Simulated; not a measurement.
Results of a calculation; reference values are marked as such.
The astatine ion At67+, 18 electrons, occupied as [Ar] (the NIST ground configuration). Code: a radial shooting solver on a logarithmic mesh with Libxc functionals. Model: Dirac Kohn-Sham, PBE, spin-unpolarised, spherical densities, finite nucleus; Fermi nuclear charge, rms radius 5.5391 fm.

Radial electron density D(r) = 4 pi r^2 rho(r):

```
   r/bohr * D(r) (the largest magnitude, 148, reaches the edge; | marks zero)
 0.001406 |        *
  0.00156 |         *
 0.001745 |           *
 0.001936 |             *
 0.002165 |               *
 0.002403 |                 *
 0.002666 |                   *
 0.002982 |                     *
 0.003309 |                        *
 0.003701 |                           *
 0.004107 |                              *
 0.004593 |                                 *
 0.005097 |                                   *
 0.005701 |                                      *
 0.006326 |                                        *
 0.007075 |                                           *
 0.007851 |                                            *
 0.008781 |                                             *
 0.009744 |                                              *
  0.01081 |                                              *
  0.01209 |                                             *
  0.01342 |                                            *
  0.01501 |                                           *
  0.01665 |                                         *
  0.01863 |                                        *
  0.02067 |                                        *
  0.02312 |                                         *
  0.02565 |                                          *
  0.02869 |                                             *
  0.03184 |                                                *
  0.03533 |                                                   *
  0.03951 |                                                     *
  0.04384 |                                                      *
  0.04904 |                                                     *
  0.05441 |                                                 *
  0.06086 |                                           *
  0.06753 |                                    *
  0.07554 |                             *
  0.08382 |                        *
  0.09375 |                     *
    0.104 |                    *
   0.1164 |                      *
   0.1291 |                        *
   0.1433 |                        *
   0.1602 |                      *
   0.1778 |                  *
   0.1989 |             *
   0.2207 |        *
   0.2468 |    *
   0.2739 |  *
   0.3063 |*
   0.3399 *
   0.3802 *
   0.4218 *
   0.4718 *
   0.5236 *
```

D(r) has 3 maxima, at r = 0.0101, 0.0435, 0.140 bohr, and minima at 0.0205, 0.0999 bohr, inside which lie 2.07, 10.47 electrons.

Cost: the run behind this took 0.04 s of wall time on one thread (processor not recorded).
